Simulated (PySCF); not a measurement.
Isomers of C4H9BN2, one conformer each. Method used: core-valence-separated Tamm–Dancoff BHandHLYP/aug-pcX-1 (pcseg-1 on H) in PySCF, non-relativistic, gas phase, PBE0-D3(BJ)/def2-SVP geometry. No shift to experiment was applied.

P. `C=C(C#N)C[BH2-][NH3+]`
Q. `C(B(NCC)N)#C`

Main lines, eV (oscillator strength):
1. C K: 282.7 (0.052), 283.0 (0.062), 283.0 (0.050), 283.6 (0.053), 285.1 (0.009); N K: 399.0 (0.009), 399.3 (0.019), 399.3 (0.020), 399.3 (0.020), 399.9 (0.028); B K: 188.5 (0.069)
2. C K: 282.2 (0.059), 283.2 (0.050), 283.7 (0.055), 283.9 (0.066), 285.0 (0.016); N K: 397.0 (0.056), 397.4 (0.061), 400.7 (0.014), 401.6 (0.041), 402.4 (0.023); B K: 188.5 (0.012), 188.9 (0.005), 189.8 (0.010), 189.9 (0.005), 190.2 (0.008)
Listed: the first five lines at most of each edge with a tenth or more of its strongest line's intensity; roots within 0.03 eV on the same or equivalent atoms are summed. Only the lowest roots were sought, and the top ones are left out.

**Question.** Which spectrum belongs to which isomer?

**Answer.** 1 = Q, 2 = P.
- P: first C line listed at 282.2 eV, hole on the terminal =CH2 carbon (1s→π*); first N line listed at 397.0 eV, hole on the nitrile nitrogen (1s→π*); first B line listed at 188.5 eV, hole on the four-coordinate boron.
- Q: first C line listed at 282.7 eV, hole on the alkyne carbon (1s→π*); first N line listed at 399.0 eV, hole on the boron-bound nitrogen; first B line listed at 188.5 eV, hole on the three-coordinate boron.

**Question.** What are the ground-state energies of the isomers at BHandHLYP/aug-pcX-1 (pcseg-1 on H), relative to the lowest?

**Answer.** P 140.1, Q 0.0 kJ/mol (electronic energies on these geometries, no dispersion or zero-point terms).

Timing: of two timed runs behind this (inputs of 16 atoms), the shorter needed 47 s of wall time and the longer 1.8 min, on one thread (processor not recorded).
